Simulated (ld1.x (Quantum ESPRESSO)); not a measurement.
**Pseudopotential generation for neptunium: ultrasoft, LDA (PZ), non-relativistic.**

Input for ld1.x (Quantum ESPRESSO) 7.5:

```
&input
   title='Np', zed=93., rel=0, dft='PZ', iswitch=3,
   config='[Rn] 5f4 6d1.5 7s1.5 7p0',
   nld=4, rlderiv=4.30, eminld=-5.0, emaxld=5.0, deld=0.02
 /
 &inputp
   pseudotype=3, tm=.true., lloc=-1, rcloc=1.40,
   nlcc=.false.,
   which_augfun='PSQ', rmatch_augfun=1.60,
   file_pseudopw='Np.UPF', file_wfcaegen='ae.wfc', file_wfcncgen='nc.wfc', file_beta='beta', file_chi='chi', file_wfcusgen='us.wfc'
 /
8
6S  1  0   2.00   0.00  2.10  2.60  0.0
7S  2  0   1.50   0.00  2.10  2.60  0.0
6P  2  1   6.00   0.00  2.80  3.10  0.0
7P  3  1   0.00   0.00  2.80  3.10  0.0
6D  3  2   1.50   0.00  3.30  3.95  0.0
6D  3  2   0.00   0.10  3.30  3.95  0.0
5F  4  3   4.00   0.00  1.40  1.65  0.0
5F  4  3   0.00   0.05  1.40  1.65  0.0
 &test
   configts(1)='5f4 6s2 6p6 6d1.5 7s1.5 7p0'
 /
```

Command:

```bash
ld1.x < Np.in > Np.out
```

The program printed (shortened: banner, matrices, multipoles, cross overlaps and the repeated all-electron block are left out):

```
Program LD1 v.7.5
     --------------------------- All-electron run ----------------------------

     Np

     atomic number is 93.00
     dft =PZ   lsd =0 sic =0 latt =0  beta=0.20 tr2=1.0E-14
     Exchange-correlation= PZ
                           (   1   1   0   0   0   0   0)
     mesh =1293 r(mesh) = 101.23054 a.u. xmin = -7.00 dx = 0.01250
     1 Ry =  13.60569312 eV

     n l     nl                  e(Ry)          e(Ha)          e(eV)
     1 0     1S 1( 2.00)     -7546.5703     -3773.2852   -102676.3197
     2 0     2S 1( 2.00)     -1311.6890      -655.8445    -17846.4375
     2 1     2P 1( 6.00)     -1269.8085      -634.9043    -17276.6252
     3 0     3S 1( 2.00)      -331.5796      -165.7898     -4511.3707
     3 1     3P 1( 6.00)      -310.9845      -155.4923     -4231.1598
     4 0     4S 1( 2.00)       -83.9333       -41.9666     -1141.9705
     4 1     4P 1( 6.00)       -74.3966       -37.1983     -1012.2173
     3 2     3D 1(10.00)      -272.3853      -136.1926     -3705.9902
     5 0     5S 1( 2.00)       -18.2852        -9.1426      -248.7824
     5 1     5P 1( 6.00)       -14.5687        -7.2844      -198.2178
     4 2     4D 1(10.00)       -56.5744       -28.2872      -769.7344
     6 0     6S 1( 2.00)        -2.6538        -1.3269       -36.1072
     5 2     5D 1(10.00)        -8.0620        -4.0310      -109.6887
     4 3     4F 1(14.00)       -31.8450       -15.9225      -433.2732
     6 1     6P 1( 6.00)        -1.6203        -0.8102       -22.0459
     5 3     5F 1( 4.00)        -0.7570        -0.3785       -10.3000
     6 2     6D 1( 1.50)        -0.2410        -0.1205        -3.2795
     7 0     7S 1( 1.50)        -0.2418        -0.1209        -3.2897
     7 1     7P 1( 0.00)        -0.0956        -0.0478        -1.3011

     final scf error:  4.9E-15 reached in  42 iterations

     Etot =  -52650.830984 Ry,  -26325.415492 Ha, -716351.049046 eV

     Ekin =   52636.373374 Ry,   26318.186687 Ha,  716154.343233 eV
     Encl = -124918.820346 Ry,  -62459.410173 Ha,-1699607.134919 eV
     Eh   =   20496.969699 Ry,   10248.484850 Ha,  278875.479681 eV
     Exc  =    -865.353711 Ry,    -432.676856 Ha,  -11773.737041 eV

     normalization and overlap integrals

     s(1S/1S) =  1.000000  <r> =   0.0163  <r2> =    0.0004  r(max) =   0.0108
     s(2S/2S) =  1.000000  <r> =   0.0680  <r2> =    0.0054  r(max) =   0.0581
     s(2P/2P) =  1.000000  <r> =   0.0574  <r2> =    0.0040  r(max) =   0.0453
     s(3S/3S) =  1.000000  <r> =   0.1693  <r2> =    0.0326  r(max) =   0.1580
     s(3P/3P) =  1.000000  <r> =   0.1605  <r2> =    0.0297  r(max) =   0.1484
     s(4S/4S) =  1.000000  <r> =   0.3609  <r2> =    0.1464  r(max) =   0.3430
     s(4P/4P) =  1.000000  <r> =   0.3600  <r2> =    0.1467  r(max) =   0.3387
     s(3D/3D) =  1.000000  <r> =   0.1390  <r2> =    0.0225  r(max) =   0.1156
     s(5S/5S) =  1.000000  <r> =   0.7426  <r2> =    0.6155  r(max) =   0.7081
     s(5P/5P) =  1.000000  <r> =   0.7737  <r2> =    0.6711  r(max) =   0.7261
     s(4D/4D) =  1.000000  <r> =   0.3558  <r2> =    0.1453  r(max) =   0.3262
     s(6S/6S) =  1.000000  <r> =   1.6596  <r2> =    3.0774  r(max) =   1.5180
     s(5D/5D) =  1.000000  <r> =   0.8591  <r2> =    0.8369  r(max) =   0.7826
     s(4F/4F) =  1.000000  <r> =   0.3418  <r2> =    0.1361  r(max) =   0.2773
     s(6P/6P) =  1.000000  <r> =   1.8740  <r2> =    3.9556  r(max) =   1.6568
     s(5F/5F) =  1.000000  <r> =   1.2537  <r2> =    1.9075  r(max) =   0.9679
     s(6D/6D) =  1.000000  <r> =   3.0212  <r2> =   10.9036  r(max) =   2.2646
     s(7S/7S) =  1.000000  <r> =   4.7015  <r2> =   24.9729  r(max) =   4.0245
     s(7P/7P) =  1.000000  <r> =   6.1772  <r2> =   43.5225  r(max) =   5.1676

     ------------------------ End of All-electron run ------------------------

     --------------------- Generating US pseudopotential ---------------------

      Generating local potential from pseudized AE potential:
      Matching radius rcloc =   1.4000

      Local pseudo, rcloc= 1.408 Estimated cut-off energy=    12.60 Ry
      Wfc-us  6S rcutus= 2.631  Estimated cut-off energy=     8.03 Ry
      Wfc-us  7S rcutus= 2.631  Estimated cut-off energy=    16.03 Ry
      Wfc-us  6P rcutus= 3.134  Estimated cut-off energy=     8.86 Ry
      Wfc-us  7P rcutus= 3.134  Estimated cut-off energy=    16.46 Ry
      Wfc-us  6D rcutus= 3.925  Estimated cut-off energy=     7.60 Ry
      Wfc-us  6D rcutus= 3.925  Estimated cut-off energy=    11.60 Ry
      Wfc-us  5F rcutus= 1.636  Estimated cut-off energy=    59.43 Ry
      Wfc-us  5F rcutus= 1.636  Estimated cut-off energy=    66.25 Ry

     Q pseudized with Bessel functions
     Expected ecutrho=     236.5272 due to l1=  3   l2=  3

     ------------------- End of pseudopotential generation -------------------

     Computing logarithmic derivative in   4.31100
     Computing logarithmic derivative in   4.31100
     Computing the partial wave expansion
     R is outside the sphere for l=    0 j= 0.00
     R is outside the sphere for l=    0 j= 0.00
     R is outside the sphere for l=    1 j= 0.00
     R is outside the sphere for l=    1 j= 0.00
     R is outside the sphere for l=    2 j= 0.00
     R is outside the sphere for l=    2 j= 0.00
     R is outside the sphere for l=    3 j= 0.00
     R is outside the sphere for l=    3 j= 0.00

     ---------------------- Testing the pseudopotential ----------------------

     Np

     atomic number is 93.00   valence charge is 15.00
     dft =PZ   lsd =0 sic =0 latt =0  beta=0.20 tr2=1.0E-14
     mesh =1293 r(mesh) = 101.23054 xmin = -7.00 dx = 0.01250

     n l     nl             e AE (Ry)        e PS (Ry)    De AE-PS (Ry)
     4 3     5F   1( 4.00)       -0.75704       -0.75704        0.00000
     1 0     6S   1( 2.00)       -2.65383       -2.65383        0.00000
     2 1     6P   1( 6.00)       -1.62034       -1.62034        0.00000
     3 2     6D   1( 1.50)       -0.24104       -0.24104        0.00000
     2 0     7S   1( 1.50)       -0.24179       -0.24179        0.00000
     3 1     7P   1( 0.00)       -0.09563       -0.09563        0.00000

     eps = 4.6E-15  iter =  1

     Etot =  -52650.830984 Ry,  -26325.415492 Ha, -716351.049046 eV
     Etotps =  -119.642324 Ry,     -59.821162 Ha,   -1627.816738 eV

     Ekin =      40.760033 Ry,      20.380016 Ha,     554.568496 eV
     Encl =    -307.824599 Ry,    -153.912299 Ha,   -4188.167029 eV
     Ehrt =     105.097180 Ry,      52.548590 Ha,    1429.919981 eV
     Ecxc =     -13.701660 Ry,      -6.850830 Ha,    -186.420581 eV
     Epseu=      56.026723 Ry,      28.013361 Ha,     762.282396 eV

     ---------------------- End of pseudopotential test ----------------------
```

Note: ghost state, extra bound levels that the all-electron valence spectrum of the same l lacks: s at -675.9 eV (p not tested). A true bound ghost makes a file unfit for plane-wave use. Its overlap operator is not positive definite in a basis up to 400 Ry (lowest eigenvalue p -0.44), so the file is unfit for use: the generalised eigenproblem breaks down once the basis is large enough, and its test numbers describe a broken file.

Generation and configuration tests took about 2.8 s on one core of a shared server CPU.

Transferability test of the new file with ld1.x, input:

```
&input
   title='Np', zed=93., rel=0, dft='PZ', iswitch=2,
   config='[Rn] 5f4 6d1.5 7s1.5 7p0'
 /
 &test
   file_pseudo='Np.UPF', nconf=10,
   configts(1)='5f4 6s2 6p6 6d1.5 7s1.5 7p0',
   configts(2)='5f4 6s2 6p6 6d1 7s2 7p0',
   configts(3)='5f4 6s2 6p6 6d1 7s1 7p0',
   configts(4)='5f4 6s2 6p6 6d1 7s0 7p0',
   configts(5)='5f5 6s2 6p6 6d0 7s1 7p0',
   configts(6)='5f3 6s2 6p6 6d2 7s1 7p0',
   configts(7)='5f4 6s2 6p6 6d1 7s0 7p1',
   configts(8)='5f5 6s2 6p6 6d1 7s0 7p0',
   configts(9)='5f4 6s2 6p6 6d1.5 7s1.5 7p0', lsdts(9)=1,
   configts(10)='5f4 6s2 6p6 6d1 7s2 7p0', lsdts(10)=1
 /
```

```bash
ld1.x < Np.test.in > Np.test.out
```

Pseudopotential blocks of its output, shortened (energy terms left out; the distinct warnings before each block abridged to one line each):

```
     ---------------------- Testing the pseudopotential ----------------------

     n l     nl             e AE (Ry)        e PS (Ry)    De AE-PS (Ry)
     4 3     5F   1( 4.00)       -0.75704       -0.75704       -0.00000
     1 0     6S   1( 2.00)       -2.65383       -2.65383       -0.00000
     2 1     6P   1( 6.00)       -1.62034       -1.62034       -0.00000
     3 2     6D   1( 1.50)       -0.24104       -0.24104       -0.00000
     2 0     7S   1( 1.50)       -0.24179       -0.24179       -0.00000
     3 1     7P   1( 0.00)       -0.09563       -0.09563       -0.00000

     eps = 5.5E-17  iter =  1

     Etot =  -52650.830984 Ry,  -26325.415492 Ha, -716351.049045 eV
     Etotps =  -119.642323 Ry,     -59.821162 Ha,   -1627.816736 eV

     ---------------------- End of pseudopotential test ----------------------

          BEWARE! Errors in PS-KS equations
     Warning: n=1, l=0 expected 0 nodes, found 1
     Warning: n=2, l=1 expected 0 nodes, found 1
     Warning: n=3, l=2 expected 0 nodes, found 1
     ---------------------- Testing the pseudopotential ----------------------

     n l     nl             e AE (Ry)        e PS (Ry)    De AE-PS (Ry)
     4 3     5F   1( 4.00)       -0.82800       -1.66235        0.83435  !
     1 0     6S   1( 2.00)       -2.72326       -3.30407        0.58081  !
     2 1     6P   1( 6.00)       -1.68603       -2.24933        0.56329  !
     3 2     6D   1( 1.00)       -0.28667       -0.28667        0.00000
     2 0     7S   1( 2.00)       -0.26478       -0.67051        0.40573  !
     3 1     7P   1( 0.00)       -0.10952       -0.14238        0.03286  !

     eps = 7.6E-15  iter = 32

     Etot =  -52650.825789 Ry,  -26325.412894 Ha, -716350.978353 eV
     Etotps =  -119.181042 Ry,     -59.590521 Ha,   -1621.540683 eV
     dEtot_ae =       0.005196 Ry
     dEtot_ps =       0.461281 Ry,   Delta E=      -0.456086 Ry

     ---------------------- End of pseudopotential test ----------------------

          ---------------------- Testing the pseudopotential ----------------------

     n l     nl             e AE (Ry)        e PS (Ry)    De AE-PS (Ry)
     4 3     5F   1( 4.00)       -1.24655       -1.24793        0.00138
     1 0     6S   1( 2.00)       -3.14119       -3.13510       -0.00609  !
     2 1     6P   1( 6.00)       -2.10240       -2.09659       -0.00581  !
     3 2     6D   1( 1.00)       -0.68081       -0.68987        0.00906  !
     2 0     7S   1( 1.00)       -0.60194       -0.60026       -0.00167
     3 1     7P   1( 0.00)       -0.40673       -0.40444       -0.00229

     eps = 8.2E-15  iter = 17

     Etot =  -52650.395612 Ry,  -26325.197806 Ha, -716345.125497 eV
     Etotps =  -119.205667 Ry,     -59.602834 Ha,   -1621.875730 eV
     dEtot_ae =       0.435373 Ry
     dEtot_ps =       0.436656 Ry,   Delta E=      -0.001283 Ry

     ---------------------- End of pseudopotential test ----------------------

          ---------------------- Testing the pseudopotential ----------------------

     n l     nl             e AE (Ry)        e PS (Ry)    De AE-PS (Ry)
     4 3     5F   1( 4.00)       -1.72842       -1.73179        0.00337
     1 0     6S   1( 2.00)       -3.62149       -3.62210        0.00060
     2 1     6P   1( 6.00)       -2.57921       -2.57938        0.00017
     3 2     6D   1( 1.00)       -1.12326       -1.12635        0.00309
     2 0     7S   1( 0.00)       -0.95635       -0.95572       -0.00064
     3 1     7P   1( 0.00)       -0.71733       -0.70781       -0.00952  !

     eps = 9.0E-15  iter = 19

     Etot =  -52649.615101 Ry,  -26324.807550 Ha, -716334.506102 eV
     Etotps =  -118.426346 Ry,     -59.213173 Ha,   -1611.272526 eV
     dEtot_ae =       1.215884 Ry
     dEtot_ps =       1.215977 Ry,   Delta E=      -0.000093 Ry

     ---------------------- End of pseudopotential test ----------------------

          ---------------------- Testing the pseudopotential ----------------------

     n l     nl             e AE (Ry)        e PS (Ry)    De AE-PS (Ry)
     4 3     5F   1( 5.00)       -0.95130       -1.02693        0.07563  !
     1 0     6S   1( 2.00)       -2.93645       -2.89864       -0.03781  !
     2 1     6P   1( 6.00)       -1.93068       -1.89581       -0.03487  !
     3 2     6D   1( 0.00)       -0.59363       -0.59363        0.00000
     2 0     7S   1( 1.00)       -0.56683       -0.56441       -0.00242
     3 1     7P   1( 0.00)       -0.38516       -0.38556        0.00040

     eps = 7.5E-15  iter = 10

     Etot =  -52650.855836 Ry,  -26325.427918 Ha, -716351.387171 eV
     Etotps =  -119.612989 Ry,     -59.806495 Ha,   -1627.417623 eV
     dEtot_ae =      -0.024852 Ry
     dEtot_ps =       0.029334 Ry,   Delta E=      -0.054186 Ry

     ---------------------- End of pseudopotential test ----------------------
```

The test run then stopped with an error in chargeps: “negative rho”.
